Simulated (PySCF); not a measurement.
Isomers of C5H6Cl2, one GFN2-xTB conformer each. Single-point energies are computed at PBE0/pcSseg-1 (PySCF, gas phase, no added dispersion term), electronic only.

Question: Rank them by PBE0/pcSseg-1 energy, lowest first (kcal/mol).
A. `[CH2:1]=[CH:2][C:3](=[CH2:4])[CH:5]([Cl:6])[Cl:7]` with C1–C2–C3–C4 180°, C2–C3–C5–Cl6 61°
B. `[Cl:1][CH:2]([Cl:3])[C@H:4]1[CH:5]=[CH:6][CH2:7]1` with Cl1–C2–C4–C5 -167°

Answer: A (0.0), B (2.9).

As drawn, the higher has a four-membered ring, which the lower lacks. GFN2-xTB itself gives, in the same order: 3.6, 0.0. GFN2-xTB puts ClC(Cl)[C@H]1C=CC1 lowest instead.

Q: Which frontier levels, dipoles and rotational constants go with these structures?

A: 
```
            SMILES  HOMO (eV, PBE0/pcSseg-1)  LUMO (eV)  dipole (D)      A, B, C (MHz)
   C=CC(=C)C(Cl)Cl                     -7.23      -1.35        2.05   1874, 1509, 1389
ClC(Cl)[C@H]1C=CC1                     -7.81      -0.30        2.44  2589, 1395, 945.4
```

Q: As an exercise, what shares would exp(−E/RT) give at 298.15 K from these electronic energies alone (no entropy, no degeneracies)?

A: RT = 0.592 kcal/mol: C=CC(=C)C(Cl)Cl 99.3 %, ClC(Cl)[C@H]1C=CC1 0.7 %.

Run times: of two timed runs behind this (PBE0/pcSseg-1 NMR shielding; inputs of 13 atoms), the shorter took 28 s of wall time and the longer 29 s, on one thread of Arm Neoverse N1 (where recorded). Some hosts were shared with other jobs, which can slow a run.
